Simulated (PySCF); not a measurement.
C2H6Al2F4, singlet, geometry from GFN2-xTB (such geometries of metal compounds can be far from the true shape). Base run: PySCF with DF-BLYP/6-311G**.

The PySCF input:
```python
from pyscf import gto, scf, dft

mol = gto.M(
    atom='''
Al    1.25537555   -0.04520550    0.01841484
Al   -1.25542875    0.04521618    0.01430249
C    -0.08384632    1.75854606   -0.19075182
H     0.88234424    2.03687963    0.27891306
H    -0.80184652    2.46316570    0.25456678
H    -0.00085581    2.03168938   -1.24984540
F     1.95803689    0.04930675    1.50313152
F     2.19298523    0.17648401   -1.31401683
C     0.08446437   -1.75867018   -0.18932952
H    -0.88324881   -2.03669797    0.27737232
H     0.80101176   -2.46299805    0.25878191
H     0.00491839   -2.03250526   -1.24850878
F    -1.96291507   -0.04832707    1.49678753
F    -2.18870037   -0.17734453   -1.32102635
''',
    basis='6-311g**',
    verbose=4,
)

mf = dft.RKS(mol)
mf.xc = 'blyp'
mf = mf.density_fit(auxbasis='def2-universal-jkfit')
mf.kernel()
```

Variants of this job, named by their change:

```tsv
change	ΔE vs base (kcal/mol)	<S^2>	SCF cycles	dipole (D)	outcome
base	0.000	0.000	10	0.55	converged
charge = 0; multiplicity = 3; reference = restricted open-shell	154.7	2.000	19	0.97	converged
charge = 2; multiplicity = 1	-	-	50	-	not converged
charge = -1; multiplicity = 2	22.78	0.750	13	-	converged
charge = 1; multiplicity = 2; reference = restricted open-shell	253.6	0.750	21	-	converged
charge = 0; multiplicity = 3	153.9	2.003	14	0.98	converged
charge = 1; multiplicity = 2	253.1	0.753	16	-	converged
reference = unrestricted	0.000	0.000	10	0.55	converged
charge = 1; multiplicity = 4	423.3	3.755	22	-	converged
```

Open shells are given as the SCF converged; they aren't shown to be the lowest states, and a large step between rows can be another state.

All states are at the same geometry, so the differences are vertical. Another spin state of an ion may lie lower. Anions depend strongly on diffuse functions, and one that lies above the neutral species isn't bound at this level. A row whose <S^2> is well above S(S+1) is a mixture of spin states.
